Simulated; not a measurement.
Counterpoise correction, worked out

The pair of CO (SMILES [C-]#[O+], atoms 1–2) and SiH3F (SMILES [SiH3]F, atoms 3–7), both closed shells, in one local arrangement (a lower one may exist), relaxed at PBE0-D4/def2-TZVP:

```
7
angstrom
C -0.3453 -0.3188 -3.0444
O 0.4426 0.1697 -2.4091
Si 0.0112 0.0490 1.1119
F -1.1313 -0.6716 0.2516
H -0.3322 -0.0978 2.5460
H 0.0507 1.4794 0.7292
H 1.3042 -0.6099 0.8150
```

Basis: def2-TZVPPD; cores frozen in the correlated methods.

CCSD(T) total energies in eV:

| system | geometry | basis functions | energy |
| --- | --- | --- | --- |
| pair | pair | all | -13709.42635 |
| CO | as in the pair | all (partner as ghosts) | -3079.25394 |
| SiH3F | as in the pair | all (partner as ghosts) | -10630.14182 |
| CO | as in the pair | its own | -3079.24854 |
| SiH3F | as in the pair | its own | -10630.13485 |
| CO | free (PBE0-D4 minimum) | its own | -3079.24783 |
| SiH3F | free (PBE0-D4 minimum) | its own | -10630.13472 |

(1) Work out the interaction energy with and without the counterpoise correction, the superposition error, and the binding energy from the relaxed fragments.

The T1 diagnostic stays at or below 0.020.

Results:

(1) Without correction: -13709.42635 − (-3079.24854) − (-10630.13485) = -0.04296 eV.
With correction (each fragment in the whole basis): -13709.42635 − (-3079.25394) − (-10630.14182) = -0.03059 eV = -0.71 kcal/mol.
The superposition error is the difference, 0.01237 eV, 29 % of the uncorrected value: each fragment borrows its partner's functions.
Deformation from the free shapes: -0.00071 eV for CO and -0.00013 eV for SiH3F (a small negative value is possible, since the free shapes are minima of another method).
Binding energy from relaxed fragments: -0.03059 + (-0.00071) + (-0.00013) = -0.03143 eV = -0.72 kcal/mol (electronic, without zero-point energy; negative means bound). For comparison, the corrected interaction energy by CCSD(T) at an estimated basis limit (MP2 extrapolated from triple and quadruple zeta, plus CCSD(T) − MP2 in triple zeta) is -0.036 eV; triple zeta with the correction binds less.

For scale, one of the runs: CCSD(T)/def2-TZVPPD, 216 basis functions, launched by `dft run in.yaml --threads 4 --pin off --events-out ev --progress --plain --max-ram 9574MiB`. Time: 34 s of wall clock on 4 CPU threads of an Intel Xeon Platinum 8259CL; the host was shared. Peak host memory: 3.2 GiB.
